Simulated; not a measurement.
All-electron atom: Rb3+ in [Ar] 3d10 4s2 4p4. Method: Dirac Kohn-Sham, LDA (Slater exchange, Perdew-Wang correlation), spin-unpolarised, spherical densities, finite nucleus; open shells are shared between the two j in proportion to 2j + 1; Fermi nuclear charge, rms radius 4.2036 fm; computed with a radial shooting solver on a logarithmic mesh with Libxc functionals.

Unscreened Slater integrals over Kohn-Sham orbitals (cm^-1). Large and small components are both included. Empty in this configuration: 4d3/2.

| integral | value |
|---|---|
| F0(4p3/2,4p3/2) | 125100 |
| F2(4p3/2,4p3/2) | 66123 |
| F0(4p3/2,4p1/2) | 126200 |
| G2(4p3/2,4p1/2) | 66616 |
| F0(4p3/2,4s1/2) | 132670 |
| G1(4p3/2,4s1/2) | 89285 |
| F0(4p3/2,3d5/2) | 161920 |
| F2(4p3/2,3d5/2) | 36072 |
| G1(4p3/2,3d5/2) | 12043 |
| G3(4p3/2,3d5/2) | 11346 |
| F0(4p3/2,4d3/2) | 103650 |
| F2(4p3/2,4d3/2) | 50276 |
| G1(4p3/2,4d3/2) | 61187 |
| G3(4p3/2,4d3/2) | 37359 |
| F0(4p1/2,4p1/2) | 127330 |
| F0(4p1/2,4s1/2) | 134030 |
| G1(4p1/2,4s1/2) | 90945 |
| F0(4p1/2,3d5/2) | 164530 |
| G3(4p1/2,3d5/2) | 11804 |
| F0(4p1/2,4d3/2) | 104210 |
| G1(4p1/2,4d3/2) | 60395 |
| F0(4s1/2,4s1/2) | 142100 |
| F0(4s1/2,3d5/2) | 180690 |
| G2(4s1/2,3d5/2) | 15728 |
| F0(4s1/2,4d3/2) | 107520 |
| G2(4s1/2,4d3/2) | 41492 |
| F0(3d5/2,3d5/2) | 382030 |
| F2(3d5/2,3d5/2) | 184610 |
| F4(3d5/2,3d5/2) | 116490 |
| F0(3d5/2,4d3/2) | 121880 |
| F2(3d5/2,4d3/2) | 19704 |
| G2(3d5/2,4d3/2) | 7172.3 |
| G4(3d5/2,4d3/2) | 5298.2 |
| F0(4d3/2,4d3/2) | 90935 |
| F2(4d3/2,4d3/2) | 46875 |

The run behind this took 0.13 s of wall time on one thread (processor not recorded).
